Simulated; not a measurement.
MnN tetraethynylporphyrin (C₂₈H₁₂MnN₅). The state is a singlet with charge 0. Geometry r2SCAN-D4/def2-SVP; atoms count from 1.

```tsv
atom	x (Å)	y (Å)	z (Å)
C1	-0.9088	-2.3477	5.5405
C2	-0.7299	-1.8742	4.4321
C3	-0.5183	-1.3207	3.1369
C4	0.7869	-0.9500	2.7750
C5	1.9111	-1.0773	3.6605
C6	2.9970	-0.6187	2.9746
C7	2.5207	-0.2174	1.6799
N8	1.1641	-0.4127	1.5665
C9	3.3584	0.3181	0.6881
C10	4.7495	0.4374	0.9693
C11	5.9397	0.5372	1.2111
C12	2.8894	0.7517	-0.5624
C13	3.7415	1.3413	-1.5576
C14	2.9432	1.6376	-2.6232
C15	1.6148	1.2245	-2.2638
N16	1.5856	0.6925	-0.9960
C17	0.5088	1.3748	-3.1161
C18	0.7208	1.9340	-4.4087
C19	0.9025	2.4120	-5.5148
C20	-0.7977	1.0112	-2.7515
C21	-1.9333	1.2054	-3.6100
C22	-3.0191	0.7455	-2.9244
C23	-2.5313	0.2767	-1.6569
N24	-1.1711	0.4512	-1.5522
C25	-3.3674	-0.2676	-0.6686
C26	-4.7592	-0.3852	-0.9475
C27	-5.9501	-0.4860	-1.1849
C28	-2.9002	-0.6895	0.5867
C29	-3.7644	-1.2070	1.6112
C30	-2.9664	-1.5021	2.6773
C31	-1.6260	-1.1605	2.2888
N32	-1.5925	-0.6536	1.0107
H33	-1.0656	-2.7669	6.5172
H34	1.8551	-1.4645	4.6758
H35	4.0324	-0.5447	3.3007
H36	6.9891	0.6239	1.4244
H37	4.8101	1.5058	-1.4359
H38	3.2104	2.0992	-3.5715
H39	1.0628	2.8325	-6.4904
H40	-1.8869	1.6453	-4.6041
H41	-4.0631	0.7236	-3.2299
H42	-6.9999	-0.5765	-1.3947
H43	-4.8423	-1.3166	1.5112
H44	-3.2432	-1.9079	3.6481
Mn45	0.0571	-0.3395	-0.1375
N46	0.2856	-1.6948	-0.6840
```

Single mean-field runs in def2-SVP are fitted with def2-universal-jkfit. The restricted singlet is unstable towards broken spin symmetry in Hartree–Fock (as tested in another run); at PBE0-D4/def2-SVP this wasn't settled.

Estimate the Mulliken populations of the heavy atoms from the PBE0/def2-SVP orbitals of the program.


| atom | charge (e) | d electrons |
| --- | --- | --- |
| C1 | -0.45 | – |
| C2 | 0.31 | – |
| C3 | 0.00 | – |
| C4 | 0.13 | – |
| C5 | 0.00 | – |
| C6 | 0.00 | – |
| C7 | 0.13 | – |
| N8 | -0.37 | – |
| C9 | 0.00 | – |
| C10 | 0.31 | – |
| C11 | -0.45 | – |
| C12 | 0.13 | – |
| C13 | 0.00 | – |
| C14 | 0.00 | – |
| C15 | 0.13 | – |
| N16 | -0.37 | – |
| C17 | 0.00 | – |
| C18 | 0.31 | – |
| C19 | -0.45 | – |
| C20 | 0.13 | – |
| C21 | 0.00 | – |
| C22 | 0.00 | – |
| C23 | 0.13 | – |
| N24 | -0.37 | – |
| C25 | 0.00 | – |
| C26 | 0.31 | – |
| C27 | -0.45 | – |
| C28 | 0.13 | – |
| C29 | 0.00 | – |
| C30 | 0.00 | – |
| C31 | 0.13 | – |
| N32 | -0.37 | – |
| Mn45 | 0.71 | 5.38 |
| N46 | -0.16 | – |
Mulliken values depend strongly on the basis.

And the Mayer bond orders between heavy atoms (over 0.3, the first 40 of 41)?

N8–Mn45 0.57 (2.03 Å); N16–Mn45 0.57 (2.03 Å); N24–Mn45 0.57 (2.03 Å); N32–Mn45 0.57 (2.03 Å); Mn45–N46 2.91 (1.48 Å); C1–C2 2.42 (1.22 Å); C2–C3 1.01 (1.42 Å); C3–C4 1.29 (1.40 Å); C3–C31 1.29 (1.40 Å); C4–C5 1.19 (1.44 Å); C4–N8 1.24 (1.38 Å); C5–C6 1.52 (1.36 Å); C6–C7 1.19 (1.44 Å); C7–N8 1.24 (1.38 Å); C7–C9 1.29 (1.40 Å); C9–C10 1.01 (1.42 Å); C9–C12 1.29 (1.40 Å); C10–C11 2.42 (1.22 Å); C12–C13 1.19 (1.44 Å); C12–N16 1.24 (1.38 Å); C13–C14 1.52 (1.36 Å); C14–C15 1.19 (1.44 Å); C15–N16 1.24 (1.38 Å); C15–C17 1.29 (1.40 Å); C17–C18 1.01 (1.42 Å); C17–C20 1.29 (1.40 Å); C18–C19 2.42 (1.22 Å); C20–C21 1.19 (1.44 Å); C20–N24 1.24 (1.38 Å); C21–C22 1.52 (1.36 Å); C22–C23 1.19 (1.44 Å); C23–N24 1.24 (1.38 Å); C23–C25 1.29 (1.40 Å); C25–C26 1.01 (1.42 Å); C25–C28 1.29 (1.40 Å); C26–C27 2.42 (1.22 Å); C28–C29 1.19 (1.44 Å); C28–N32 1.24 (1.38 Å); C29–C30 1.52 (1.36 Å); C30–C31 1.19 (1.44 Å).
